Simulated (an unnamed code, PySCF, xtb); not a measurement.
Stretching the O2–H6 bond in GeH4O (SMILES [OH][GeH3]) (multiplicity 1 held, fragments rigid). Energies count from the point at 0.962 Å.
Geometry at that point (charge 0, multiplicity 1):
```xyz
6

Ge    -0.3290     0.0681     0.0733
O      1.3571    -0.3572    -0.3717
H     -0.5445    -0.1551     1.5839
H     -1.1863    -0.8852    -0.7652
H     -0.6085     1.5428    -0.2811
H      2.0121     0.1748     0.0902
```

R- and RO- levels are restricted; in cc, def2 and unpolarised 6-31G sets they are followed outwards from rest. U- levels take the lowest unrestricted solution at each point, which mixes spins at long bonds. Active spaces are followed from a long bond inwards. Levels need not reach the same state.

Correlated levels freeze the cores. Filled d and f shells under p-block atoms count as core. Rows in LANL2DZ carry no dispersion term and start afresh at each structure. LANL2DZ brings its own core potentials from Na on.

Codes used: unnamed code (Gaussian orbitals); PySCF for LANL2DZ rows; xtb for the GFN methods. Each number belongs to the level named beside it. The GFN methods have no spin term and hold the electronic entropy of 300 K.

```tsv
level	energy at R = 3.078 Å (kcal/mol)
GFN2-xTB	131.92
U-PBE/cc-pVTZ	117.34
R-B3LYP/LANL2DZ	157.93
R-SCS-MP2/cc-pVTZ	132.67
U-SCS-MP2/cc-pVTZ	(withheld)
R-CCSD(T)/cc-pVTZ	112.74
FIC-NEVPT4(SD) on CASSCF(4,3)/cc-pVTZ	120.92
FIC-MRCISD on CASSCF(4,3)/cc-pVTZ	118.05
FIC-MRCISD+Q on CASSCF(4,3)/cc-pVTZ	119.80
```

Restricted coupled cluster breaks down this far along a bond-breaking curve, where it ends too high or turns over: the R-CCSD(T) value, here below the multireference rows, reflects a failure of the method and is not the bond's true energy.

### Question
Complete the blanks.

### Answer

- U-SCS-MP2/cc-pVTZ, energy at R = 3.078 Å (kcal/mol): 124.80

Doubts at one or more of the structures used: a spin-contaminated determinant (U-PBE/cc-pVTZ, U-SCS-MP2/cc-pVTZ); a restricted determinant that unrestricted orbitals would lower (R-B3LYP/LANL2DZ, R-SCS-MP2/cc-pVTZ, R-CCSD(T)/cc-pVTZ); other coupled-cluster roots lie near (R-CCSD(T)/cc-pVTZ); active orbitals that take no part (FIC-NEVPT4(SD) on CASSCF(4,3)/cc-pVTZ, FIC-MRCISD on CASSCF(4,3)/cc-pVTZ, FIC-MRCISD+Q on CASSCF(4,3)/cc-pVTZ).

The unnamed code is a quantum-chemistry and plane-wave program.
